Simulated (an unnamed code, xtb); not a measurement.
**Relative energy of two structures of CH9B2N**

We compare I, a singlet given by its coordinates, with II, a singlet given by its coordinates. Both are isolated molecules in the gas phase, relaxed with PBE0-D3(BJ)/def2-SVP.

I (Å):

```xyz
13

C     1.6584   -0.8012   -0.1496
B     0.7149    0.9156    1.5714
B    -0.3054    0.9100   -0.0283
N     1.1915    0.5494    0.1435
H     0.6370   -0.0322    2.3178
H     1.1314    1.9727    1.9832
H     1.8075    1.2531   -0.2519
H    -0.5064    1.9638   -0.5848
H    -1.0120   -0.0411   -0.2678
H    -0.5743    1.1762    1.2675
H     0.9633   -1.5225    0.2961
H     2.6581   -0.9667    0.2781
H     1.6928   -0.9718   -1.2357
```

Close contacts (Å): C1–N4 1.46, B2–B3 1.90, B2–N4 1.55, B3–N4 1.55, C1–H11 1.10, C1–H12 1.10, C1–H13 1.10, B2–H5 1.21, B2–H6 1.21, B2–H10 1.35, B3–H8 1.21, B3–H9 1.21, B3–H10 1.35, N4–H7 1.02.

II (Å):

```xyz
13

C    -1.2571   -2.0599   -1.0046
B    -1.3969   -0.0259    1.2604
B    -0.8499   -1.6900    0.4865
N    -2.0327   -1.4292    1.4597
H    -0.8318    0.4055    2.2379
H    -2.0618    0.7152    0.5739
H    -0.3937   -0.3979    0.4647
H    -2.9641   -1.5556    1.0760
H    -1.9597   -1.8304    2.3879
H     0.0754   -2.2552    1.0290
H    -0.4079   -1.9508   -1.6967
H    -2.0798   -1.4364   -1.3930
H    -1.5787   -3.1136   -1.0625
```

Close contacts (Å): C1–B3 1.59, B2–B3 1.92, B2–N4 1.55, B3–N4 1.55, C1–H11 1.10, C1–H12 1.10, C1–H13 1.10, B2–H5 1.21, B2–H6 1.21, B2–H7 1.33, B3–H7 1.37, B3–H10 1.21, N4–H8 1.02, N4–H9 1.01.

Energies in hartree; the thermal terms are from PBE0-D3(BJ)/def2-SVP harmonic frequencies (ideal gas, rigid rotor, one conformer each, 298.15 K, 1 atm) and include the zero-point energy:

|  | I | II |
| --- | --- | --- |
| E, CCSD(T)/def2-SVP | −147.439452 | −147.459671 |
| E, MP2/def2-SVP | −147.364509 | −147.386170 |
| E, MP2/def2-TZVPP | −147.640440 | −147.663655 |
| zero-point energy | 0.112045 | 0.112327 |
| H(298 K) − E | 0.118244 | 0.118692 |
| G(298 K) − E | 0.085027 | 0.085049 |

Task: Correct the CCSD(T) difference for the basis set by the MP2 change, then work out ΔE, ΔE₀, ΔH and ΔG for I → II in kJ/mol (1 Eh = 2625.50 kJ/mol) and the equilibrium ratio [II]/[I].

Result: 1. Differences II − I: CCSD(T) −0.020219, MP2 in the small set −0.021661, MP2 in the large set −0.023215 Eh.
2. ΔE = −0.020219 + (−0.023215 − (−0.021661)) = −0.021773 Eh = −57.17 kJ/mol.
3. ΔE₀ = ΔE + ΔZPE = −0.021773 + (+0.000282) Eh = −56.42 kJ/mol.
4. ΔH = ΔE + (+0.000448) Eh = −55.99 kJ/mol.
5. ΔG = ΔE + (+0.000022) Eh = −57.11 kJ/mol, so ΔS = (ΔH − ΔG)/T = +3.8 J/(mol K).
6. kT = 0.9442 mEh, so K = [II]/[I] = exp(−ΔG/kT) = exp(+23.04) ≈ 1.0 × 10^10.

Structure II is favoured at this temperature. An error of 4 kJ/mol in ΔG would change K by a factor of 5. GFN2-xTB gave ΔE the other sign. Mirror images and further conformers aren't counted.

Other levels gave ΔE = +20.9 (GFN2-xTB); −36.7 (HF/STO-3G, GFN2-xTB geometries); −59.0 (r2SCAN-D4/def2-SVP, GFN2-xTB geometries); −57.9 (PBE0-D3(BJ)/def2-SVP); −53.1 (HF/def2-SVP); −56.9 (MP2/def2-SVP); −53.1 (CCSD(T)/def2-SVP) kJ/mol. The correlated steps freeze 4 core orbitals. Programs: unnamed code, xtb 6.7.1.

Wall-clock times with 13 atoms in the input: unnamed code (12 runs), 0.85 s to 7 min each. They ran on 2 threads of AMD EPYC (Zen 3). Each time covers all that its run computed. The hosts were shared, and the unnamed code was a development build.
